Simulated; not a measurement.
A nudged elastic band was laid between two geometries of GeH5O2P (9 atoms, charge 0, multiplicity 1).

All numbers below come from an electronic-structure code, RKS BHLYP-D4/def2-SVP.

- movable images: 5
- climbing image: yes
- spring: 5.0 eV/Å²
- optimiser: quadratic models (default)
- start path: IDPP
- force threshold: 0.03 eV/Å
- iteration limit: 60
- end points: relaxed

First end point:

```xyz
9
Properties=species:S:1:pos:R:3
O -0.122 1.502 -0.971
P 0.777 0.103 -0.951
O 1.900 0.416 0.214
Ge -0.790 -1.046 0.355
H 0.149 2.085 -1.679
H 1.544 0.765 1.033
H -2.129 -1.171 -0.374
H -0.260 -2.443 0.695
H -0.980 -0.256 1.659
```

Last end point:

```xyz
9
Properties=species:S:1:pos:R:3
O 1.188 1.334 0.209
P 0.272 0.656 -1.001
O 1.162 -0.665 -1.428
Ge -1.197 -0.371 0.505
H 1.726 2.055 -0.116
H 1.454 -1.208 -0.694
H -2.214 -1.226 -0.260
H -0.366 -1.288 1.415
H -1.936 0.667 1.352
```

(1) Which bonds break or form, and what moves?

(2) What energy profile does the band end with?

(3) What is the geometry of the highest image?

(4) What are the harmonic wavenumbers there?

Results:

(1) No bond is made or broken. The dihedral O3–P2–Ge4–H7 goes from 166 to -73°. The two ends are copies of one structure, up to a mirror image or an exchange of like atoms.

(2) The forces met the threshold. The highest image is number 3 of 0 to 6, 0.078 eV above the ends, which have the same energy within 2 meV. A vibrational analysis at the climbing image gives one clearly imaginary mode, 127i cm⁻¹: a first-order saddle point.

| image | path coordinate (Å) | energy (eV) | dihedral O3–P2–Ge4–H7 (°) |
| --- | --- | --- | --- |
| 0 | 0.00 | 0.000 | 166 |
| 1 | 0.69 | 0.020 | -174 |
| 2 | 1.38 | 0.058 | -153 |
| 3 | 2.07 | 0.078 | -133 |
| 4 | 2.75 | 0.060 | -113 |
| 5 | 3.44 | 0.020 | -93 |
| 6 | 4.12 | 0.000 | -73 |

(3) 
```xyz
9
Properties=species:S:1:pos:R:3
O 0.476 1.742 -0.206
P 0.421 0.340 -1.094
O 1.810 -0.430 -0.661
Ge -1.105 -0.720 0.357
H 0.841 2.461 -0.720
H 1.947 -0.532 0.282
H -2.357 -1.152 -0.414
H -0.435 -1.972 0.942
H -1.509 0.217 1.499
```

(4) 127i, 189, 200, 309, 354, 400, 472, 511, 540, 816, 853, 870, 910, 914, 1040, 1072, 2177, 2202, 2206, 3950, 3977 cm⁻¹.

Time of the run: 86 s on 2 threads of Arm Neoverse V2, with other jobs on the host, peak memory 0.24 GiB.
